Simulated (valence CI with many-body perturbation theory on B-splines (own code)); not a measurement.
# Fl⁸¹⁺: magnetic and hyperfine properties of the levels

Calculated by relativistic CI+MBPT: five valence electrons over a frozen Dirac-Fock core [Ar] 3d10, a basis of 11 s, 11 p, 10 d, 8 f, 5 g, 2 h functions for each j, with the one-electron correlation potential Σ1 (screened to all orders), the two-electron term Σ2, the three-electron term Σ3, Breit, model QED; selected single and double excitations, second order for the rest, scaled by the run's own slope (own B-spline code, finite nucleus).

No measured spectrum was set against this ion. As an estimate, large intervals hold to a few tenths of a per cent, small ones and those within an open d or f shell to about a per cent. Among the levels kept, up to 2300 cm⁻¹ of a level comes from second order outside the variational space, and about a tenth of that is noise between levels of different J, which matters for small intervals. The start configuration was taken from a lighter ion of the sequence.

A/g_I is the dipole constant over the nuclear g factor μ/I (μ in nuclear magnetons, uniformly magnetised nucleus), B/Q the quadrupole constant per barn. Both hold the static response of the core; the bare values leave it out. Large factors of s and p1/2 electrons are usually good to 5 to 10 %; those of open d and f shells near neutrality can be off by tens of per cent, and small factors of p3/2, d and f electrons come from cancelling terms and can be off by a factor of two or in sign, in half-filled shells by more. B is blank for J = 1/2, where it vanishes, and for nearly pure S terms. Energies count from the lowest level.

Levels are named by their leading jj configuration (3d3/2^4 stands for four electrons in 3d with j = 3/2), which in mixed levels can hold well under half, so a name can repeat and another be missing. Letters in brackets count levels of one name in rising energy.

```
                             Level  E (Ry)      g  A/g_I (MHz)  A/g_I bare  B/Q (MHz/b)  B/Q bare
        (4s^2 4p1/2^2 4p3/2) J=3/2    0.00  1.323       317000      304000       768000    751000
        (4s^2 4p1/2^2 4d3/2) J=3/2   22.57  0.781       173000      174000       149000    147000
        (4s^2 4p1/2^2 4d5/2) J=5/2   37.26  1.188        59800       60400       114000    111000
        (4s^2 4p1/2^2 4f5/2) J=5/2   61.17  0.842        32900       38300        23500     18700
        (4s^2 4p1/2^2 4f7/2) J=7/2   65.93  1.130        19200       21100        17300      8730
        (4s^2 4p1/2 4p3/2^2) J=3/2   76.89  1.454     -1810000    -1780000        25700     25200
        (4s^2 4p1/2 4p3/2^2) J=5/2   77.53  1.183      2450000     2390000         2940      2950
        (4s^2 4p1/2 4p3/2^2) J=1/2   78.48  0.642     1.10e+07    1.07e+07                       
        (4s 4p1/2^2 4p3/2^2) J=5/2   92.93  1.452      5030000     4900000        73200     71700
        (4s 4p1/2^2 4p3/2^2) J=1/2   94.99  1.992     2.34e+07    2.29e+07                       
        (4s 4p1/2^2 4p3/2^2) J=3/2   95.09  1.177     -4190000    -4100000       -46700    -45800
(4s^2 4p1/2 4p3/2 4d3/2) J=5/2 [a]   99.24  0.957      1840000     1800000       -64000    -62000
(4s^2 4p1/2 4p3/2 4d3/2) J=3/2 [a]   99.40  0.882      1760000     1720000      -452000   -442000
(4s^2 4p1/2 4p3/2 4d3/2) J=1/2 [a]   99.41  0.189      4780000     4690000                       
    (4s^2 4p1/2 4p3/2 4d3/2) J=7/2   99.97  1.002      1780000     1740000       906000    888000
(4s^2 4p1/2 4p3/2 4d3/2) J=5/2 [b]  102.00  1.131      -681000     -667000       832000    815000
(4s^2 4p1/2 4p3/2 4d3/2) J=3/2 [b]  102.33  1.179      -110000     -110000        64200     62100
(4s^2 4p1/2 4p3/2 4d3/2) J=1/2 [b]  102.43  1.664      3620000     3520000                       
(4s^2 4p1/2 4p3/2 4d5/2) J=7/2 [a]  112.87  1.301     -1050000    -1020000       827000    808000
    (4s^2 4p1/2 4p3/2 4d5/2) J=9/2  113.62  1.172      1360000     1330000       876000    857000
(4s^2 4p1/2 4p3/2 4d5/2) J=3/2 [a]  113.86  1.314     -2080000    -2030000      -316000   -309000
(4s^2 4p1/2 4p3/2 4d5/2) J=5/2 [a]  114.12  1.097      2130000     2080000      -556000   -545000
(4s 4p1/2^2 4p3/2 4d3/2) J=5/2 [a]  115.25  1.229      3800000     3710000       267000    261000
(4s^2 4p1/2 4p3/2 4d5/2) J=5/2 [b]  115.26  1.296     -1230000    -1200000       -33100    -32500
(4s 4p1/2^2 4p3/2 4d3/2) J=3/2 [a]  115.31  1.230      1610000     1570000        18800     17600
(4s 4p1/2^2 4p3/2 4d3/2) J=1/2 [a]  115.37  2.248     1.24e+07    1.21e+07                       
(4s^2 4p1/2 4p3/2 4d5/2) J=7/2 [b]  115.54  1.134      1680000     1640000       -82900    -81300
(4s^2 4p1/2 4p3/2 4d5/2) J=3/2 [b]  115.90  0.935      3540000     3460000        77900     76100
    (4s 4p1/2^2 4p3/2 4d3/2) J=7/2  116.01  1.203      3660000     3570000       898000    880000
    (4s^2 4p1/2 4p3/2 4d5/2) J=1/2  116.02  1.218     -3650000    -3560000                       
(4s 4p1/2^2 4p3/2 4d3/2) J=3/2 [b]  117.22  1.006      2030000     1980000      -409000   -400000
(4s 4p1/2^2 4p3/2 4d3/2) J=5/2 [b]  117.75  0.925     -1870000    -1830000       521000    511000
(4s 4p1/2^2 4p3/2 4d3/2) J=1/2 [b]  117.88  0.539      4130000     4040000                       
        (4s^2 4p1/2 4d3/2^2) J=5/2  122.33  0.757      2240000     2190000        37200     36400
        (4s^2 4p1/2 4d3/2^2) J=1/2  124.88  0.640     1.09e+07    1.07e+07                       
        (4s^2 4p1/2 4d3/2^2) J=3/2  125.47  0.804     -1980000    -1930000       -16400    -16100
    (4s 4p1/2^2 4p3/2 4d5/2) J=9/2  128.64  1.323      2820000     2750000       879000    859000
(4s 4p1/2^2 4p3/2 4d5/2) J=5/2 [a]  129.97  1.357      4580000     4480000      -448000   -439000
(4s 4p1/2^2 4p3/2 4d5/2) J=7/2 [a]  130.58  1.253      1120000     1090000       489000    478000
(4s 4p1/2^2 4p3/2 4d5/2) J=3/2 [a]  130.81  1.107     -3080000    -3000000      -441000   -432000
```

Run time: the run behind this took 4.3 min on one thread of Arm Neoverse V1. The host was shared, so the time is rough.
